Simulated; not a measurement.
The input:
Input:
```yaml
crystal:
  periodic: [false, false, false]
  atoms:
    - {symbol: C, position_ang: [1.03122527, 0.26943619, -0.15666116]}
    - {symbol: N, position_ang: [0.07689921, 1.17287628, 0.12394473]}
    - {symbol: C, position_ang: [-0.98983936, 0.36178684, 0.22336621]}
    - {symbol: N, position_ang: [-0.72726811, -0.91718413, 0.02493251]}
    - {symbol: N, position_ang: [0.60301301, -0.97797007, -0.22520459]}
    - {symbol: H, position_ang: [2.06709405, 0.54175000, -0.31383194]}
    - {symbol: H, position_ang: [-1.98391828, 0.72685719, 0.44789311]}
basis:
  gaussian:
    orbitals: STO-3G
total_charge: -1
magnetization: {spin_polarized: false}
correlation: {method: ccsd_t, electrons: outside_noble_gas}
accuracy: high
```

Task: What does this run give for the number of basis functions, total energy, MP2 correlation energy, coupled-cluster correlation energy (without the perturbative part)?

Result: 
```
Property                                                                    Result
------------------------------------------------------------------  --------------
number of basis functions                                                       27
total energy                                                        -474.766075 Ry
MP2 correlation energy                                                  -0.2816 Eh
coupled-cluster correlation energy (without the perturbative part)      -0.3166 Eh
```

A gas-phase anion may not be bound at this level; its values then depend on the basis.
